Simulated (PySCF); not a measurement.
**Stationary points of AcOF**

Method: PBE0 in PySCF with Ac Stuttgart RSC 1997 with ECP60, O def2-SVP, F def2-SVP; scalar-relativistic core potentials, no spin–orbit coupling; density-fitted integrals.

Relaxations began from a few typed shapes. The search is not exhaustive: other isomers or separated fragments can lie lower, and high-lying points may rest on an excited occupation.

Problem. Order these stationary points by electronic energy, lowest first, in kJ/mol from the lowest minimum.
A. singlet C∞v: Ac–F 2.272 Å, Ac–O 1.965 Å; F–Ac–O 180.0°
B. singlet Cs: Ac–F 2.200 Å, Ac–O 1.965 Å; F–Ac–O 113.5°

Solution. B (0.0), A (54.8).

Problem. Which of them are minima?

Solution. By energy in kJ/mol, 0.0: minimum; 54.8: saddle point, 2 imaginary modes.

Formally Ac is in oxidation state +3, with 0 electrons left for the f, d and s shells; the Mulliken f population is 0.49.

For the lowest minimum: no spin–orbit coupling is included, which matters more the heavier the element.

Timing: of two timed runs behind this (inputs of 3 atoms), the shorter took 35 s of wall time and the longer 48 s, on 4 threads (processor not recorded).
